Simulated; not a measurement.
Rn45+, 41 electrons, occupied as [Kr] 4d5.

All-electron calculation, Dirac Kohn-Sham, relativistic LDA (MacDonald-Vosko exchange, VWN5 correlation), spin-unpolarised, spherical densities, finite nucleus; open shells fill j = l - 1/2 first; Fermi nuclear charge, rms radius 5.6915 fm. Program: a radial shooting solver on a logarithmic mesh with Libxc functionals.

Energy parts (eV):
part                       energy
total                  -603994.97
kinetic                 719017.96
electron-nucleus      -1446592.42
Hartree                 130951.63
exchange-correlation     -7372.13

Orbitals (lengths in bohr, moments of r in powers of bohr; r(max) is where P^2 peaks; r(90%) holds 90 % of the orbital's charge):
| orbital | occ. | eigenvalue (eV) | r(max) | r(90%) |
|---|---|---|---|---|
| 1s1/2 | 2 | -99761.99 | 0.009179 | 0.0278 |
| 2s1/2 | 2 | -19928.41 | 0.05391 | 0.0988 |
| 2p1/2 | 2 | -19275.56 | 0.03908 | 0.0861 |
| 2p3/2 | 4 | -16564.90 | 0.04722 | 0.0984 |
| 3s1/2 | 2 | -6458.214 | 0.1511 | 0.238 |
| 3p1/2 | 2 | -6164.665 | 0.1402 | 0.229 |
| 3p3/2 | 4 | -5536.612 | 0.1562 | 0.252 |
| 3d3/2 | 4 | -5063.572 | 0.1205 | 0.226 |
| 3d5/2 | 6 | -4930.545 | 0.1249 | 0.232 |
| 4s1/2 | 2 | -2901.519 | 0.3236 | 0.468 |
| 4p1/2 | 2 | -2771.657 | 0.3181 | 0.467 |
| 4p3/2 | 4 | -2572.598 | 0.3444 | 0.500 |
| 4d3/2 | 4 | -2367.328 | 0.3271 | 0.493 |
| 4d5/2 | 1 | -2325.703 | 0.3343 | 0.502 |
| 5s1/2 | 0 | -1635.155 | 0.5853 | 0.791 |
| 5p1/2 | 0 | -1573.072 | 0.5876 | 0.799 |
| 5p3/2 | 0 | -1488.399 | 0.6242 | 0.842 |

The highest occupied level is 4d5/2 at -2325.7 eV. The electron density at the nucleus is 3.699e+06 e/bohr^3. The density falls to 0.001 e/bohr^3 at r = 0.93 bohr.

Timing: the calculation behind this needed 0.11 s (wall time) on one thread (processor not recorded).
